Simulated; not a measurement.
The berkelium anion Bk- inside a hard spherical wall (all orbitals vanish at R), configuration held at [Rn] 5f10 7s2 and not refilled when levels cross. Calculated with a radial shooting solver on a logarithmic mesh with Libxc functionals: scalar-relativistic Kohn-Sham, r2SCAN, spin-unpolarised, spherical densities, finite nucleus; meta-GGA in the generalised Kohn-Sham scheme; Fermi nuclear charge, rms radius 5.82 fm (estimated from 0.836 A^(1/3) + 0.57 fm). Eigenvalues in eV, with the zero of energy where the potential of the charges vanishes at infinity; a dash marks a level that is unbound or too diffuse for the functional's potential to be trusted. A positive occupied level is held by the wall or, in an anion where self-interaction has pushed it up, behind a barrier. The pressure on the wall is -dE/dV.

R (bohr)  E (hartree)  kinetic (hartree)    e(6s)    e(6p)   e(7s)   e(5f)  e(6d, empty)  e(7p, empty)  pressure (GPa)
6         -32051.6345          38549.881  -42.538  -12.341   5.678   9.499         9.577        11.164            10.4
5         -32051.3742          38550.809  -39.909   -9.969   9.794  12.167        12.854        18.026            38.7
4         -32050.5815          38553.902  -34.756   -5.298  20.222  17.641        19.761        34.160             209
2.5       -32040.7491          38591.347   -5.077   27.728  106.84  51.509        67.916        145.92            7570
1.5       -31947.2818          38902.452   164.80   243.50  588.47  191.19        344.03        692.55          305000

Run times: 5 timed runs behind this took 0.19 to 0.22 s of wall time each (median 0.22 s), on one thread (processor not recorded).
